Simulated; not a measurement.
One step, several reactants

Four-centre ligand exchange: in every member these bonds form or tighten: C–H, O–Si; these break or loosen: C–Si, H–O. Only the spectator groups change.

Gas-phase electronic energies, without zero-point energy, by CCSD(T) at an estimated basis limit (MP2 extrapolated from triple and quadruple zeta, plus CCSD(T) − MP2 in triple zeta); the program, def2-TZVPP and QZVPP, frozen cores, on PBE0-D4/def2-TZVP structures. Extrapolation: Hartree–Fock as exp(−7.88 √X), correlation as X^−2.97. All energies, in eV, count from the separated reactants, without counterpoise correction; the start and end structures are the complexes reached by relaxing down from the saddle, and deeper ones may exist. Brackets give SMILES, or, where every atom is bracketed, only which atoms are joined. Steps whose reference was doubtful or whose search ended elsewhere are left out.

| reactants | products | start structure | saddle | end structure | saddle by PBE-D4/TZ |
| --- | --- | --- | --- | --- | --- |
| CH₅ClSi ([CH3][SiH2][Cl]) + H₂O | SiH₃ClO ([OH][SiH2][Cl]) + CH₄ | -0.141 | ? | -1.075 | 1.563 |
| CH₆OSi ([CH3][SiH2][OH]) + H₂O | SiH₄O₂ ([OH][SiH2][OH]) + CH₄ | -0.246 | 1.843 | -1.172 | 1.420 |
| CH₆Si ([CH3][SiH3]) + SiH₄O ([OH][SiH3]) | Si₂H₆O ([SiH3][O][SiH3]) + CH₄ | -0.105 | 1.968 | -1.196 | 1.609 |
| C₂H₈Si (CC[SiH3]) + H₂O | SiH₄O ([OH][SiH3]) + C₂H₆ (CC) | -0.088 | 2.091 | -1.032 | 1.674 |

Q: What is the height of the saddle for CH₅ClSi ([CH3][SiH2][Cl]) + H₂O? (An estimate is asked for; the value comes from the calculation.)

A: The calculation gives: 1.968 eV relative to the separated reactants, between the members at 1.968 and 2.091; above its start structure the barrier is 1.968 − (-0.141) ≈ 2.109 eV.

Q: How do the PBE-D4 saddles lie against the coupled-cluster estimate?

A: All lower, by 0.359 to 0.423 eV.

The T1 diagnostic stays at or below 0.012.

For scale, one of the runs: CCSD(T)/def2-TZVPP, 286 basis functions, launched by `dft run in.yaml --threads 8 --pin off --events-out ev --progress --plain --max-ram 19148MiB`. Hardware: 8 CPU threads of an Arm Neoverse V1, shared host. Wall time 120 s; peak host memory 8.3 GiB.
